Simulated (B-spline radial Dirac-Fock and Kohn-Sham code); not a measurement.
**Photoemission from Bh⁵⁺ at 2030 eV, detector at θ = 54.7°, φ = 0°**

System: the Bh⁵⁺ ion, configuration [Rn] 5f14 6d2 (predicted ground configuration). Model: Dirac-Hartree-Slater photoionisation with a Latter tail; cross sections with all multipoles, angular parameters from the dipole term and its interference with E2. Program: a radial B-spline solver. Thresholds are orbital energies of the model. For linearly polarised light dσ/dΩ = σ/(4π) [1 + β P₂(cos θ) + (δ + γ cos²θ) sin θ cos φ], with θ from the polarisation vector and φ the angle between the beam and the projection of the electron momentum on the plane normal to the polarisation. The dipole factor is 1 + βP₂ and the non-dipole term is the rest of the bracket. Open shells are filled statistically over j.

```
subshell  threshold (eV)  σ (kb)     β      γ       δ  dipole factor  non-dipole term  dσ/dΩ (kb/sr)
   4p3/2          1780.7    88.7  0.15   0.08   0.191          1.000           +0.177           8.31
   4d3/2          1441.0     130  0.24   0.16   0.141          1.000           +0.160           12.0
   4d5/2          1344.0     202  0.76   0.25   0.078          1.001           +0.133           18.2
   4f5/2           895.6     294  0.84  -0.06   0.037          1.001           +0.014           23.7
   4f7/2           867.4     370  0.88  -0.05   0.041          1.001           +0.019           30.0
      5s           680.0    7.73  0.98   0.86   0.009          1.001           +0.243          0.765
   5p1/2           586.0    5.82  0.94   1.03  -0.019          1.001           +0.265          0.586
   5p3/2           428.2    29.7  1.05   0.39   0.005          1.001           +0.110           2.63
   5d3/2           289.6    34.0  0.91   0.11   0.000          1.001           +0.031           2.79
   5d5/2           266.5    50.0  1.29   0.06   0.000          1.001           +0.016           4.04
   5f5/2           106.1    37.5  1.09   0.05   0.044          1.001           +0.050           3.14
   5f7/2           101.7    46.7  1.11   0.06   0.047          1.001           +0.055           3.92
      6s           162.3    1.96  1.08   0.82   0.004          1.001           +0.228          0.192
   6p1/2           130.3    1.38  1.14   0.96  -0.037          1.001           +0.232          0.136
   6p3/2           99.54    5.73  1.15   0.35  -0.006          1.001           +0.091          0.498
   6d3/2           61.71   0.878  0.99   0.09  -0.004          1.001           +0.020         0.0714
   6d5/2           58.81    1.26  1.35   0.03  -0.002          1.001           +0.007          0.101
```

Values without a named source are computed, but for edge energies of neutral atoms, which are taken from tables.
